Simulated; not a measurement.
Isomers of C3H7FSi, relaxed with PBE0-D4/def2-TZVP; electronic energies, one conformer each and not always the lowest. Functionals use def2-TZVPP; CBS adds triple-zeta CCSD(T) − MP2 to the MP2 limit of def2-TZVPP and def2-QZVPP.

(1) Order them by energy at frozen-core CCSD(T)/CBS, lowest first. (Estimate.)
A. `C=C(F)C[SiH3]`
B. `C[Si@H]1C[C@H]1F`
C. `CC(C)[Si]F`
D. `FC[SiH]1CC1`
E. `C[C@@H]1C[Si@@H]1F`
F. `C=C([SiH3])CF`
G. `C=C(C)[SiH2]F`

(2) How do ωB97M-V, HF/CBS(def2), B2PLYP, MP2/CBS(def2) place them (kcal/mol, against `C=C(C)[SiH2]F`)? (Best estimate.)

Answers

(1) G (0.0 kcal/mol), E (13.4 kcal/mol), C (16.6 kcal/mol), A (48.0 kcal/mol), F (52.9 kcal/mol), B (56.9 kcal/mol), D (61.1 kcal/mol).

(2) The calculation gave: 
```json
{"isomer": "`C[C@@H]1C[Si@@H]1F`", "ωB97M-V": "11.6", "HF/CBS(def2)": "20.0", "B2PLYP": "14.2", "MP2/CBS(def2)": "11.3"}
{"isomer": "`CC(C)[Si]F`", "ωB97M-V": "13.6", "HF/CBS(def2)": "23.0", "B2PLYP": "17.5", "MP2/CBS(def2)": "17.9"}
{"isomer": "`FC[SiH]1CC1`", "ωB97M-V": "57.4", "HF/CBS(def2)": "68.6", "B2PLYP": "60.8", "MP2/CBS(def2)": "61.5"}
{"isomer": "`C=C([SiH3])CF`", "ωB97M-V": "51.2", "HF/CBS(def2)": "52.9", "B2PLYP": "52.2", "MP2/CBS(def2)": "55.5"}
{"isomer": "`C[Si@H]1C[C@H]1F`", "ωB97M-V": "52.8", "HF/CBS(def2)": "64.9", "B2PLYP": "56.7", "MP2/CBS(def2)": "57.4"}
{"isomer": "`C=C(F)C[SiH3]`", "ωB97M-V": "45.2", "HF/CBS(def2)": "48.7", "B2PLYP": "46.8", "MP2/CBS(def2)": "50.3"}
```

Wall-clock times of runs on species here (12 atoms): PBE0-D4/def2-TZVPP single point (7 runs), 2.2 to 3 s each; wB97M-V/def2-TZVPP single point (7 runs), 9 to 12 s each; PBE0-D4/def2-TZVP relaxation (7 runs), 22 to 42 s each; PBE0-D4/def2-TZVP vibrational analysis (2 runs), 2.7 to 4.6 min each. They ran on 4 threads of Arm Neoverse V1 or Arm Neoverse V2. The hosts were shared with other jobs. The program was a development build.
